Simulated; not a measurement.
Results of a calculation; reference values are marked as such.
Isoelectronic series with 4 electrons, all held in the configuration [He] 2s2, which need not be the ground one along the series. Level of theory: scalar-relativistic Kohn-Sham, PBE, spin-polarised, spherical densities, point nucleus (a radial shooting solver on a logarithmic mesh with Libxc functionals). Total energies (hartree) and mean radii <r> (bohr) (* marks an orbital that is empty in some or all of the ions):

ion     E (hartree)     3s*      2p*       2s       1s
Nb37+   -2086.90620  0.3395   0.1262   0.1474  0.03590
Ru40+   -2417.74898  0.3140   0.1168   0.1364  0.03327
Ag43+   -2775.19841  0.2918   0.1087   0.1267  0.03096
Sn46+   -3159.93796  0.2723   0.1016   0.1182  0.02892
I49+    -3572.72847  0.2551  0.09536   0.1107  0.02710
Ba52+    -4014.4167  0.2397  0.08975   0.1039  0.02547
Pr55+    -4485.9452  0.2258  0.08473  0.09779  0.02399
Sm58+    -4988.3642  0.2133  0.08019  0.09225  0.02265
Tb61+    -5522.8455  0.2019  0.07606  0.08720  0.02142
Er64+    -6090.6989  0.1914  0.07231  0.08256  0.02029
Lu67+    -6693.3926  0.1818  0.06886  0.07828  0.01924
W70+     -7332.5770  0.1730  0.06569  0.07432  0.01827
Ir73+    -8010.1140  0.1647  0.06276  0.07063  0.01737
Hg76+    -8728.1133  0.1571  0.06005  0.06719  0.01652
Bi79+    -9488.9770  0.1499  0.05752  0.06396  0.01573
Rn82+   -10295.4556  0.1432  0.05517  0.06091  0.01498
Ac85+   -11150.7193  0.1368  0.05297  0.05804  0.01426
U88+    -12058.4485  0.1308  0.05091  0.05531  0.01359
Am91+   -13022.9540  0.1251  0.04897  0.05272  0.01294
Cf94+   -14049.3337  0.1197  0.04714  0.05023  0.01232
Md97+   -15143.6866  0.1145  0.04541  0.04785  0.01173
Rf100+  -16313.4079  0.1095  0.04378  0.04556  0.01115
Bh103+  -17567.6066  0.1047  0.04223  0.04334  0.01059
Ds106+  -18917.7175  0.1001  0.04076  0.04118  0.01004

Time and hardware: 24 timed runs behind this took 0.08 to 0.09 s of wall time each (median 0.08 s), on one thread (processor not recorded).
